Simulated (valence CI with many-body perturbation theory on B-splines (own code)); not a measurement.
Th57+: electric-dipole lines

Method: valence CI with perturbative core correlation (CI+MBPT): five valence electrons over a frozen Dirac-Fock core [Ar] 3d10, a basis of 11 s, 11 p, 10 d, 8 f, 5 g, 2 h functions for each j, with the one-electron correlation potential Σ1 (screened to all orders), the two-electron term Σ2, the three-electron term Σ3, Breit, model QED; selected single and double excitations, second order for the rest, scaled by the run's own slope (own B-spline code, finite nucleus).

No measured spectrum was set against this ion. As an estimate, large intervals hold to a few tenths of a per cent, small ones and those within an open d or f shell to about a per cent. Among the levels kept, up to 2000 cm⁻¹ of a level comes from second order outside the variational space, and about a tenth of that is noise between levels of different J, which matters for small intervals.

Lines 51 to 100 of 577 in falling wavelength, among levels below 8181.8 × 10³ cm⁻¹, chosen from the strongest by gf and those to the six lowest levels. Wavelengths and rates use the calculated energies. Electric multipoles are in the length gauge, E1 and E2 with the static RPA response of the core. Weak lines are less certain than strong ones. Lines between different terms over intervals too small for the method are left out, as are lines whose strength nearly cancels. Where a level lies close to another of its J and parity, the split of strength between their lines is uncertain. The highest levels of a list are the least certain.

Levels are named by their leading jj configuration (3d3/2^4 stands for four electrons in 3d with j = 3/2), which in mixed levels can hold well under half, so a name can repeat and another be missing. Letters in brackets count levels of one name in rising energy.

```
λ vac (nm)                               Upper                               Lower   A (s⁻¹)  log gf  Branch %
     8.484  (4s 4p1/2^2 4p3/2 4d5/2) J=3/2 [b]      (4s^2 4p1/2 4p3/2 4d5/2) J=1/2  2.61e+10   -0.95       1.1
     8.473  (4s 4p1/2^2 4p3/2 4f7/2) J=7/2 [a]  (4s^2 4p1/2 4p3/2 4f7/2) J=7/2 [a]  1.19e+10   -0.99       2.0
     8.460  (4s 4p1/2^2 4p3/2 4f5/2) J=5/2 [b]  (4s^2 4p1/2 4p3/2 4f5/2) J=5/2 [c]  1.74e+10   -0.95       0.8
     8.459  (4s 4p1/2 4p3/2^2 4d5/2) J=7/2 [d]      (4s^2 4p3/2^2 4d5/2) J=5/2 [a]  2.17e+10   -0.73       0.6
     8.434          (4s 4p1/2^2 4p3/2^2) J=1/2          (4s^2 4p1/2 4p3/2^2) J=1/2  5.74e+10   -0.91       4.2
     8.400  (4s 4p1/2 4p3/2^2 4d3/2) J=7/2 [c]          (4s^2 4p3/2^2 4d3/2) J=7/2  3.27e+10   -0.56       0.6
     8.379          (4s 4p1/2^2 4d5/2^2) J=3/2          (4s^2 4p1/2 4d5/2^2) J=5/2  5.29e+10   -0.65       3.8
     8.372  (4s 4p1/2^2 4p3/2 4d5/2) J=3/2 [b]  (4s^2 4p1/2 4p3/2 4d5/2) J=3/2 [b]  3.44e+10   -0.84       1.5
     8.342  (4s 4p1/2^2 4p3/2 4f7/2) J=7/2 [a]      (4s^2 4p1/2 4p3/2 4f5/2) J=9/2  1.53e+10   -0.89       2.6
     8.324  (4s 4p1/2^2 4p3/2 4d5/2) J=3/2 [a]  (4s^2 4p1/2 4p3/2 4d5/2) J=5/2 [a]  4.22e+10   -0.76       6.2
     8.321  (4s 4p1/2 4p3/2^2 4d5/2) J=5/2 [d]      (4s^2 4p3/2^2 4d5/2) J=5/2 [a]  2.45e+10   -0.82       1.3
     8.274  (4s 4p1/2^2 4d3/2 4d5/2) J=7/2 [b]      (4s^2 4p1/2 4d3/2 4d5/2) J=9/2  4.59e+10   -0.42       8.7
     8.237  (4s 4p1/2^2 4p3/2 4f7/2) J=5/2 [b]      (4s^2 4p1/2 4p3/2 4f7/2) J=3/2  3.69e+10   -0.65       1.8
     8.231          (4s 4p1/2^2 4d5/2^2) J=7/2          (4s^2 4p1/2 4d5/2^2) J=9/2  5.43e+10   -0.36       3.1
     8.227  (4s 4p1/2 4p3/2^2 4d5/2) J=3/2 [d]          (4s^2 4p3/2^2 4d5/2) J=3/2  3.07e+10   -0.90       0.6
     8.224          (4s 4p1/2^2 4d5/2^2) J=7/2          (4s^2 4p1/2 4d5/2^2) J=7/2  1.88e+10   -0.82       1.1
     8.204  (4s 4p1/2^2 4p3/2 4d5/2) J=7/2 [a]      (4s^2 4p1/2 4p3/2 4d5/2) J=9/2  1.81e+10   -0.84       2.2
     8.195  (4s 4p1/2^2 4p3/2 4f7/2) J=5/2 [b]  (4s^2 4p1/2 4p3/2 4f7/2) J=5/2 [b]  3.30e+10   -0.70       1.6
     8.112  (4s 4p1/2 4p3/2^2 4d5/2) J=3/2 [c]      (4s^2 4p3/2^2 4d5/2) J=5/2 [a]  3.50e+10   -0.86       1.3
     8.092  (4s 4p1/2 4p3/2^2 4d5/2) J=5/2 [f]      (4s^2 4p3/2^2 4d5/2) J=5/2 [b]  2.92e+10   -0.76       0.6
     8.077  (4s 4p1/2^2 4p3/2 4f7/2) J=7/2 [b]  (4s^2 4p1/2 4p3/2 4f7/2) J=9/2 [b]  3.97e+10   -0.51       2.2
     8.058  (4s 4p1/2^2 4p3/2 4f7/2) J=7/2 [b]  (4s^2 4p1/2 4p3/2 4f5/2) J=7/2 [b]  1.75e+10   -0.87       1.0
     8.016  (4s 4p1/2^2 4p3/2 4d5/2) J=5/2 [b]  (4s^2 4p1/2 4p3/2 4d5/2) J=7/2 [b]  5.89e+10   -0.47       2.2
     8.005  (4s 4p1/2 4p3/2^2 4d5/2) J=7/2 [b]          (4s^2 4p3/2^2 4d5/2) J=7/2  2.51e+10   -0.71       1.7
     7.990  (4s 4p1/2 4p3/2^2 4d5/2) J=3/2 [e]      (4s^2 4p3/2^2 4d5/2) J=5/2 [b]  4.48e+10   -0.77       0.9
     7.985  (4s 4p1/2^2 4p3/2 4f7/2) J=9/2 [b]     (4s^2 4p1/2 4p3/2 4f7/2) J=11/2  5.76e+10   -0.26       2.9
     7.946  (4s 4p1/2 4p3/2^2 4d5/2) J=5/2 [b]          (4s^2 4p3/2^2 4d5/2) J=7/2  2.59e+10   -0.83       0.9
     7.938  (4s 4p1/2^2 4p3/2 4d5/2) J=5/2 [b]  (4s^2 4p1/2 4p3/2 4d5/2) J=5/2 [b]  2.07e+10   -0.93       0.8
     7.933  (4s 4p1/2^2 4d3/2 4d5/2) J=5/2 [b]  (4s^2 4p1/2 4d3/2 4d5/2) J=7/2 [a]  3.01e+10   -0.77       4.5
     7.898  (4s 4p1/2^2 4p3/2 4f7/2) J=7/2 [b]  (4s^2 4p1/2 4p3/2 4f7/2) J=5/2 [a]  1.66e+10   -0.91       0.9
     7.897  (4s 4p1/2^2 4p3/2 4f5/2) J=7/2 [b]      (4s^2 4p1/2 4p3/2 4f5/2) J=9/2  4.12e+10   -0.51       1.9
     7.840          (4s 4p1/2^2 4p3/2^2) J=3/2          (4s^2 4p1/2 4p3/2^2) J=5/2  6.84e+10   -0.60       2.7
     7.832  (4s 4p1/2^2 4p3/2 4f5/2) J=5/2 [b]  (4s^2 4p1/2 4p3/2 4f5/2) J=7/2 [a]  2.89e+10   -0.80       1.4
     7.827             (4p1/2^2 4p3/2^3) J=3/2            (4s 4p1/2 4p3/2^3) J=5/2  7.68e+10   -0.55       1.9
     7.785        (4s 4p1/2 4p3/2^3) J=3/2 [b]                (4s^2 4p3/2^3) J=3/2  3.85e+10   -0.85       0.9
     7.739  (4s 4p1/2^2 4p3/2 4d5/2) J=7/2 [b]      (4s^2 4p1/2 4p3/2 4d5/2) J=9/2  4.64e+10   -0.48       2.1
     7.727  (4s 4p1/2^2 4p3/2 4d3/2) J=3/2 [b]  (4s^2 4p1/2 4p3/2 4d3/2) J=5/2 [a]  3.59e+10   -0.89       2.5
     7.719  (4s 4p1/2 4p3/2^2 4d5/2) J=7/2 [c]          (4s^2 4p3/2^2 4d5/2) J=9/2  4.54e+10   -0.49       1.4
     7.713  (4s 4p1/2^2 4p3/2 4f7/2) J=9/2 [b]  (4s^2 4p1/2 4p3/2 4f7/2) J=9/2 [a]  1.99e+10   -0.75       1.0
     7.696  (4s 4p1/2^2 4p3/2 4d3/2) J=5/2 [b]      (4s^2 4p1/2 4p3/2 4d3/2) J=7/2  6.57e+10   -0.46       2.2
     7.621  (4s 4p1/2 4p3/2^2 4d5/2) J=9/2 [c]          (4s^2 4p3/2^2 4d5/2) J=9/2  3.98e+10   -0.46       1.3
     7.596          (4s 4p1/2^2 4p3/2^2) J=1/2          (4s^2 4p1/2 4p3/2^2) J=3/2  2.65e+08   -3.34       0.0
     7.514  (4s 4p1/2 4p3/2^2 4d3/2) J=5/2 [e]          (4s^2 4p3/2^2 4d3/2) J=7/2  5.41e+10   -0.56       0.6
     7.506          (4s 4p1/2^2 4p3/2^2) J=3/2          (4s^2 4p1/2 4p3/2^2) J=3/2  2.26e+10   -1.12       0.9
     7.366  (4s 4p1/2^2 4p3/2 4d5/2) J=7/2 [b]  (4s^2 4p1/2 4p3/2 4d5/2) J=7/2 [a]  2.11e+10   -0.86       0.9
     7.336  (4s 4p1/2 4p3/2^2 4d3/2) J=3/2 [f]          (4s^2 4p3/2^2 4d3/2) J=5/2  3.98e+10   -0.89       0.4
     6.326  (4s^2 4p1/2 4p3/2 4d3/2) J=3/2 [a]          (4s^2 4p1/2 4p3/2^2) J=1/2  8.53e+09   -1.69       2.9
     6.323  (4s^2 4p1/2 4p3/2 4d3/2) J=1/2 [a]          (4s^2 4p1/2 4p3/2^2) J=1/2  7.84e+09   -2.03      28.9
     6.075  (4s^2 4p1/2 4p3/2 4d3/2) J=5/2 [a]          (4s^2 4p1/2 4p3/2^2) J=5/2  2.10e+10   -1.16      79.7
     6.043  (4s^2 4p1/2 4p3/2 4d3/2) J=3/2 [a]          (4s^2 4p1/2 4p3/2^2) J=5/2  2.33e+10   -1.29       8.0
```

Q: How does gf follow from A for the line at 7.739 nm?

A: gf = 1.4992 × (2J+1)_upper × A / σ², with σ = 1292179 cm⁻¹ and 2J+1 = 8: gf = 0.333.

The calculation behind this took 5.2 min of wall time on one thread of Arm Neoverse V1. The host was shared, so the time is rough.
